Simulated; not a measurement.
AlF₂ (SMILES [F][Al+][F]), charge +1, singlet, geometry from GFN2-xTB (such geometries of metal compounds can be far from the true shape).

Here is a job for the program.
Input:
```yaml
crystal:
  periodic: [false, false, false]
  atoms:
    - {symbol: Al, position_ang: [0.00000000, 0.00000000, 0.00000000]}
    - {symbol: F, position_ang: [0.00000000, 0.00000000, 1.61313589]}
    - {symbol: F, position_ang: [-0.00000000, -0.00000000, -1.61313589]}
basis:
  gaussian:
    orbitals: 3-21G.json
total_charge: 1
magnetization: {spin_polarized: false}
correlation: {method: ccsd_t}
scf: {lower_state_search: off}
```
The basis file holds 3-21G in the JSON format of the Basis Set Exchange.

**Question.** What does this run give for the number of basis functions, T1 diagnostic, total energy, coupled-cluster correlation energy (without the perturbative part), MP2 correlation energy?

**Answer.** 
| Quantity | Result |
|---|---|
| number of basis functions | 31 |
| T1 diagnostic | 0.020 |
| total energy | -438.4656 Eh |
| coupled-cluster correlation energy (without the perturbative part) | -0.2683 Eh |
| MP2 correlation energy | -0.2707 Eh |
